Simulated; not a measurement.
## Nudged elastic band run: F2Ge2H6O

Input file:

```yaml
crystal:
  periodic: [false, false, false]
  atoms:
    - { symbol: Ge, position_ang: [-0.010086, 0.537734, 0.283821] }
    - { symbol: Ge, position_ang: [0.111914, 0.520849, 2.73583] }
    - { symbol: H, position_ang: [-1.054752, -0.348208, 3.26411] }
    - { symbol: H, position_ang: [1.480206, -0.085619, 3.129046] }
    - { symbol: H, position_ang: [-0.010805, 1.980836, 3.236225] }
    - { symbol: F, position_ang: [1.308867, 1.432318, -0.473819] }
    - { symbol: O, position_ang: [-1.554606, 1.215889, -0.31108] }
    - { symbol: H, position_ang: [-1.591434, 1.221849, -1.290051] }
    - { symbol: F, position_ang: [0.180241, -1.07441, -0.427408] }
    - { symbol: H, position_ang: [0.515036, -3.12739, 0.78691] }
    - { symbol: H, position_ang: [0.61112, -3.747348, 1.230415] }
basis:
  gaussian: { orbitals: def2-SVP }
hamiltonian:
  xc: blyp
neb:
  order_check: false
  images: 7
  f_tol: 0.05
  max_iterations: 60
  final_atoms:
    - { symbol: Ge, position_ang: [0.01043384, -0.55326328, -1.2524017] }
    - { symbol: Ge, position_ang: [0.17170102, -0.02069319, 3.64784382] }
    - { symbol: H, position_ang: [-1.31771795, -0.40682345, 3.46477699] }
    - { symbol: H, position_ang: [0.5140657, 0.02763143, 5.16282213] }
    - { symbol: H, position_ang: [0.43304366, 1.38082843, 3.03626282] }
    - { symbol: F, position_ang: [1.35987456, 0.42508997, -1.7896037] }
    - { symbol: O, position_ang: [-0.60905111, 0.07777603, 0.29089395] }
    - { symbol: H, position_ang: [-0.86076712, 1.02222581, 0.24054083] }
    - { symbol: F, position_ang: [-1.19596481, -0.32570639, -2.50301353] }
    - { symbol: H, position_ang: [0.39797532, -2.02916557, -1.09754603] }
    - { symbol: H, position_ang: [1.0821079, -1.0713998, 2.96342342] }
  initial_path:
    images:
      - { positions_ang: [[-0.010086, 0.537734, 0.283821], [0.111914, 0.520849, 2.73583], [-1.054752, -0.348208, 3.26411], [1.480206, -0.085619, 3.129046], [-0.010805, 1.980836, 3.236225], [1.308867, 1.432318, -0.473819], [-1.554606, 1.215889, -0.31108], [-1.591434, 1.221849, -1.290051], [0.180241, -1.07441, -0.427408], [0.515036, -3.12739, 0.78691], [0.61112, -3.747348, 1.230415]] }
      - { positions_ang: [[-0.0126766, 0.39807399, 0.2123238], [0.08650503, 0.39829082, 2.73866695], [-1.12882054, -0.379814, 3.27042827], [1.3966303, -0.28574121, 3.16408164], [0.0552463, 1.85604595, 3.23586655], [1.3702778, 1.09022649, -0.50058745], [-1.4025522, 1.25174342, -0.3851162], [-1.66630895, 1.18320109, -1.17095041], [-0.04824595, -1.16760299, -0.45230635], [0.64587839, -2.69935537, 0.7390743], [0.68976741, -3.11856819, 1.3125179]] }
      - { positions_ang: [[-0.01526719, 0.25841397, 0.1408266], [0.06109605, 0.27573264, 2.74150391], [-1.20288908, -0.41141999, 3.27674654], [1.31305461, -0.48586343, 3.19911729], [0.1212976, 1.73125589, 3.2355081], [1.43168859, 0.74813499, -0.5273559], [-1.25049839, 1.28759784, -0.4591524], [-1.7411839, 1.14455318, -1.05184982], [-0.2767329, -1.26079598, -0.47720471], [0.77672078, -2.27132074, 0.69123859], [0.76841482, -2.48978838, 1.39462079]] }
      - { positions_ang: [[-0.01785779, 0.11875396, 0.0693294], [0.03568708, 0.15317446, 2.74434086], [-1.27695762, -0.44302599, 3.28306481], [1.22947891, -0.68598564, 3.23415293], [0.18734891, 1.60646584, 3.23514966], [1.49309939, 0.40604348, -0.55412435], [-1.09844459, 1.32345227, -0.5331886], [-1.81605884, 1.10590527, -0.93274923], [-0.50521985, -1.35398897, -0.50210306], [0.90756317, -1.84328611, 0.64340289], [0.84706223, -1.86100858, 1.47672369]] }
      - { positions_ang: [[-0.02044838, -0.02090605, -0.0021678], [0.0102781, 0.03061628, 2.74717782], [-1.35102615, -0.47463198, 3.28938308], [1.14590322, -0.88610786, 3.26918858], [0.25340021, 1.48167578, 3.23479121], [1.55451019, 0.06395198, -0.58089279], [-0.94639079, 1.35930669, -0.60722481], [-1.89093379, 1.06725737, -0.81364864], [-0.7337068, -1.44718196, -0.52700142], [1.03840556, -1.41525148, 0.59556719], [0.92570964, -1.23222877, 1.55882658]] }
      - { positions_ang: [[-0.01272783, -0.15399536, -0.31472628], [0.05063383, 0.01778891, 2.97234432], [-1.3426991, -0.45767985, 3.33323156], [0.98794384, -0.65767304, 3.74259697], [0.29831107, 1.45646394, 3.18515911], [1.50585128, 0.15423648, -0.88307052], [-0.86205587, 1.03892402, -0.38269512], [-1.63339213, 1.05599948, -0.55010127], [-0.8492713, -1.16681307, -1.02100445], [0.878298, -1.56873, 0.17228888], [0.96480921, -1.19202152, 1.90997579]] }
      - { positions_ang: [[-0.00500727, -0.28708467, -0.62728475], [0.09098956, 0.00496154, 3.19751082], [-1.33437205, -0.44072772, 3.37708003], [0.82998446, -0.42923822, 4.21600536], [0.34322193, 1.4312521, 3.13552702], [1.45719237, 0.24452098, -1.18524825], [-0.77772095, 0.71854136, -0.15816543], [-1.37585046, 1.04474159, -0.2865539], [-0.96483581, -0.88644417, -1.51500748], [0.71819044, -1.72220852, -0.25098942], [1.00390877, -1.15181428, 2.261125]] }
      - { positions_ang: [[0.00271328, -0.42017397, -0.93984323], [0.13134529, -0.00786583, 3.42267732], [-1.326045, -0.42377558, 3.42092851], [0.67202508, -0.20080339, 4.68941375], [0.38813279, 1.40604027, 3.08589492], [1.40853347, 0.33480548, -1.48742597], [-0.69338603, 0.3981587, 0.06636426], [-1.11830879, 1.0334837, -0.02300654], [-1.08040031, -0.60607528, -2.00901051], [0.55808288, -1.87568704, -0.67426773], [1.04300833, -1.11160704, 2.61227421]] }
      - { positions_ang: [[0.01043384, -0.55326328, -1.2524017], [0.17170102, -0.02069319, 3.64784382], [-1.31771795, -0.40682345, 3.46477699], [0.5140657, 0.02763143, 5.16282213], [0.43304366, 1.38082843, 3.03626282], [1.35987456, 0.42508997, -1.7896037], [-0.60905111, 0.07777603, 0.29089395], [-0.86076712, 1.02222581, 0.24054083], [-1.19596481, -0.32570639, -2.50301353], [0.39797532, -2.02916557, -1.09754603], [1.0821079, -1.0713998, 2.96342342]] }
```

Launched with:

```bash
$ dft run input.yaml --threads 4 --pin off --max-ram 5120MiB --backend cpu --events-out ev --progress --plain --runs-dir out
```

Output, in part (warnings, iteration lines, the closing report on the highest movable image, with atoms numbered from 0):

```
NEB end point (image 0): max|allowed force component| = 2.912e-2 eV/Å (the criterion of neb.relax_end_points is 1.000e-2)
NEB end point (image 8): max|allowed force component| = 2.920e-2 eV/Å (the criterion of neb.relax_end_points is 1.000e-2)
NEB iter   1: max|band force component| = 3.496e1 eV/Å  barrier→ = 14.6050 eV  barrier← = 14.4984 eV  Δτ_max = 0.2000 Å  (257 SCF iters)
NEB iter   2: max|band force component| = 1.280e1 eV/Å  barrier→ = 4.0393 eV  barrier← = 3.9327 eV  Δτ_max = 0.2000 Å  (230 SCF iters)
NEB iter   3: max|band force component| = 5.170e0 eV/Å  barrier→ = 2.2088 eV  barrier← = 2.1022 eV  Δτ_max = 0.2000 Å  (228 SCF iters)
NEB iter   4: max|band force component| = 2.587e0 eV/Å  barrier→ = 2.2866 eV  barrier← = 2.1800 eV  Δτ_max = 0.1982 Å  (218 SCF iters)
NEB iter   5: max|band force component| = 1.423e0 eV/Å  barrier→ = 2.2346 eV  barrier← = 2.1279 eV  Δτ_max = 0.2000 Å  (210 SCF iters)
NEB iter   6: max|band force component| = 1.776e0 eV/Å  barrier→ = 2.1310 eV  barrier← = 2.0244 eV  Δτ_max = 0.1011 Å  (208 SCF iters)
NEB iter   7: max|band force component| = 1.151e0 eV/Å  barrier→ = 1.9736 eV  barrier← = 1.8670 eV  CI = image 4  Δτ_max = 0.2000 Å  (206 SCF iters)
NEB iter   8: max|band force component| = 1.547e0 eV/Å  barrier→ = 1.8991 eV  barrier← = 1.7925 eV  CI = image 4  Δτ_max = 0.2000 Å  (208 SCF iters)
NEB iter   9: max|band force component| = 2.671e0 eV/Å  barrier→ = 2.4367 eV  barrier← = 2.3301 eV  CI = image 4  Δτ_max = 0.2000 Å  (207 SCF iters)
NEB iter  10: max|band force component| = 2.233e0 eV/Å  barrier→ = 3.4074 eV  barrier← = 3.3008 eV  CI = image 4  Δτ_max = 0.1988 Å  (209 SCF iters)
NEB iter  11: max|band force component| = 1.934e0 eV/Å  barrier→ = 3.1448 eV  barrier← = 3.0381 eV  CI = image 4  Δτ_max = 0.2000 Å  (205 SCF iters)
NEB iter  12: max|band force component| = 1.275e0 eV/Å  barrier→ = 3.4392 eV  barrier← = 3.3326 eV  CI = image 4  Δτ_max = 0.2000 Å  (214 SCF iters)
NEB iter  13: max|band force component| = 1.340e0 eV/Å  barrier→ = 3.3181 eV  barrier← = 3.2115 eV  CI = image 4  Δτ_max = 0.0986 Å  (213 SCF iters)
NEB iter  14: max|band force component| = 6.482e-1 eV/Å  barrier→ = 3.2858 eV  barrier← = 3.1792 eV  CI = image 4  Δτ_max = 0.1400 Å  (196 SCF iters)
NEB iter  15: max|band force component| = 3.070e-1 eV/Å  barrier→ = 3.2864 eV  barrier← = 3.1798 eV  CI = image 4  Δτ_max = 0.0961 Å  (195 SCF iters)
NEB iter  16: max|band force component| = 2.539e-1 eV/Å  barrier→ = 3.2871 eV  barrier← = 3.1805 eV  CI = image 4  Δτ_max = 0.0458 Å  (193 SCF iters)
NEB iter  17: max|band force component| = 1.618e-1 eV/Å  barrier→ = 3.2729 eV  barrier← = 3.1663 eV  CI = image 4  Δτ_max = 0.0386 Å  (202 SCF iters)
NEB iter  18: max|band force component| = 1.306e-1 eV/Å  barrier→ = 3.2666 eV  barrier← = 3.1600 eV  CI = image 4  Δτ_max = 0.0466 Å  (203 SCF iters)
NEB iter  19: max|band force component| = 1.105e-1 eV/Å  barrier→ = 3.2614 eV  barrier← = 3.1548 eV  CI = image 4  Δτ_max = 0.0466 Å  (194 SCF iters)
NEB iter  20: max|band force component| = 7.756e-2 eV/Å  barrier→ = 3.2590 eV  barrier← = 3.1524 eV  CI = image 4  Δτ_max = 0.0465 Å  (195 SCF iters)
NEB iter  21: max|band force component| = 1.174e-1 eV/Å  barrier→ = 3.2587 eV  barrier← = 3.1521 eV  CI = image 4  Δτ_max = 0.0233 Å  (203 SCF iters)
NEB iter  22: max|band force component| = 6.596e-2 eV/Å  barrier→ = 3.2580 eV  barrier← = 3.1513 eV  CI = image 4  Δτ_max = 0.0129 Å  (205 SCF iters)
NEB iter  23: max|band force component| = 3.537e-2 eV/Å  barrier→ = 3.2576 eV  barrier← = 3.1510 eV  CI = image 4  Δτ_max = 0.0000 Å  (395 SCF iters)
Total energy: -120595.57516317 eV, -4431.8056446299 hartree
Atom 0 at     0.167054    -0.292976    -0.003816 Å, force     0.001715    -0.018014     0.017003 eV/Å
Atom 1 at     0.046223     0.072750     2.766904 Å, force    -0.007162     0.007480     0.007735 eV/Å
Atom 2 at    -1.452742    -0.129846     3.118662 Å, force    -0.000450     0.001105     0.001571 eV/Å
Atom 3 at     0.917095    -0.756136     3.768826 Å, force     0.001020     0.000770    -0.006629 eV/Å
Atom 4 at     0.445183     1.568588     2.868779 Å, force    -0.003790    -0.000709     0.002590 eV/Å
Atom 5 at     1.591976     0.470671    -0.668649 Å, force     0.018539     0.018556    -0.030775 eV/Å
Atom 6 at    -1.011482     1.085551     0.018028 Å, force    -0.003895    -0.006421     0.013274 eV/Å
Atom 7 at    -1.829316     0.778573    -0.428951 Å, force     0.004782     0.003557    -0.000850 eV/Å
Atom 8 at    -0.815931    -1.404433    -0.967312 Å, force     0.001948    -0.002530    -0.014735 eV/Å
Atom 9 at     1.167603    -1.745596     0.376262 Å, force    -0.018455    -0.003081     0.001456 eV/Å
Atom 10 at     0.760037    -1.120646     1.315265 Å, force     0.005748    -0.000713     0.009360 eV/Å
Dipole moment:    -0.220075    -0.122279     0.337721 e Å
```

The forces met the threshold. Neighbouring images differ by up to 2.9 eV, so the band resolves the path poorly. A vibrational analysis at the climbing image gives one clearly imaginary mode, 1618i cm⁻¹, and a faint second one (24i cm⁻¹) that may be numerical noise or a soft torsion: probably a first-order saddle point. The orbitals stay closed-shell, which can raise the energy where a bond breaks towards radicals; this wasn't checked here.

Final band (atoms are numbered from 1 in the order of the input):

```csv
image,path coordinate (Å),energy (eV),Ge1–Ge2 (Å),H10–H11 (Å),Ge1–H10 (Å)
0,0.00,0.00,2.46,0.77,3.74
1,1.34,0.00,2.45,0.77,3.66
2,2.69,0.04,2.46,0.77,3.16
3,4.03,0.41,2.48,0.76,2.60
4,5.37,3.26,2.80,1.20,1.80
5,6.57,0.82,3.44,1.87,1.54
6,7.77,0.19,4.06,2.30,1.53
7,8.97,0.11,4.58,3.19,1.53
8,10.17,0.11,4.93,4.23,1.53
```

Run time: 3.7 min on 4 threads of Arm Neoverse V2, with other jobs on the host, peak memory 0.21 GiB.
